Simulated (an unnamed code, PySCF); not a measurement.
Dimer: HF (SMILES F) (first 2 atoms) with H4OSi (SMILES O[SiH3]); geometry from B3LYP-D3(BJ)/def2-TZVP.
(charge 0, multiplicity 1):
```xyz
8

F      1.0115    -1.0279     0.1895
H      0.8410    -0.8343     1.0964
O      0.5100    -0.4730     2.7155
Si    -0.6932     0.5501     3.2630
H      1.0628    -0.9301     3.3551
H     -1.6641    -0.1980     4.0922
H     -1.3297     1.0743     2.0433
H     -0.1070     1.6423     4.0714
```

Interaction energies are E(AB) − E(A) − E(B) at the monomers' geometry in the complex; basis-set methods are counterpoise corrected.

Correlated levels freeze the cores. CBS: X⁻³ extrapolation of the correlation energy, Hartree–Fock from the larger set.

Programs: unnamed code (Gaussian basis) for Hartree–Fock, density functionals and correlated methods; PySCF for the dispersion terms. Each number belongs to the level named beside it.

```
level                                                                 interaction energy (meV)
--------------------------------------------------------------------  ------------------------
r2SCAN-D3(BJ)/def2-TZVPPD                                                               -386.8
B3LYP/def2-TZVPPD                                                                            …
PBE0-D4/def2-TZVPPD                                                                     -392.4
BHLYP/def2-TZVPPD                                                                       -389.2
BHLYP-D3(BJ)/def2-TZVPPD                                                                -421.9
CAM-B3LYP-D4/def2-TZVPPD                                                                -417.6
MP2/aug-cc-pV(Q+d)Z                                                                     -360.5
MP2/CBS(aug-cc-pV(T+d)Z, aug-cc-pV(Q+d)Z)                                               -367.7
MP2/CBS(aug-cc-pV(T+d)Z, aug-cc-pV(Q+d)Z) + ΔCCSD(T)/aug-cc-pV(D+d)Z                    -365.2
```

Some entries are withheld; supply them.


- B3LYP/def2-TZVPPD, interaction energy (meV): -350.9

The unnamed code is an electronic-structure program.
